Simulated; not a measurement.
Consider the substitution at a C–Al bond: `[CH3][AlH][C](=N)Cl` + CH₃OH → `COC(=N)Cl` + `[CH3][AlH2]`.

Program: an electronic-structure code. Geometries: PBE0-D4/def2-TZVP. ΔE: electronic, gas phase. CBS: MP2 limit from def2 TZ/QZ plus the TZ coupled-cluster correction, frozen cores. This one scheme is used for every species. Functionals use def2-TZVPP. HSE06 is defined as in plane-wave codes. Each species was taken in one conformer, which may not be the lowest.

```tsv
level	ΔE (kJ/mol)	difference from CCSD(T)/CBS
BLYP-D4	35.0	-5.3
r2SCANh-D4	26.9	-13.4
HSE06-D4	28.8	-11.5
BHLYP-D4	31.6	-8.7
PBE-QIDH	27.5	-12.8
r2SCAN	26.8	-13.5
HSE06	28.3	-12.0
CCSD/def2-SVP	17.2	-23.1
CCSD/def2-TZVPP	34.2	-6.1
HF/def2-QZVPP	26.7	-13.6
CCSD(T)/CBS	40.3	0
```

Largest T1 diagnostic among the species: 0.013.

From BLYP to BHLYP (50 % exact exchange), in def2-TZVPP and without D4, ΔE moves by −6.8 kJ/mol. At CCSD(T), def2-SVP lies −24.8 kJ/mol from the extrapolated value and def2-TZVPP −6.2 kJ/mol. Leaving LDA and LC-ωPBE aside and taking each functional with its dispersion term where it has one, the values, not all of them listed here, spread over 18.5 kJ/mol, from B97M-V to BLYP-D4. LDA lies −19.6 kJ/mol from PBE without D4.

CCSD(T)/CBS has its own doubt, a few kJ/mol and more with outer-core shells, so smaller differences from it don't rank the levels.

Wall times of runs on species here (6 to 10 atoms): CCSD(T)/def2-SVP single point (4 runs), 0.55 to 8.5 s each on 2 to 4 threads; CCSD(T)/def2-QZVPP single point (2 runs), 87 s to 6.2 min each on 2 threads. They ran on Arm Neoverse V1 or Intel Xeon Platinum 8581C (where recorded). Some hosts were shared, so the times are rough. The program was a development build.
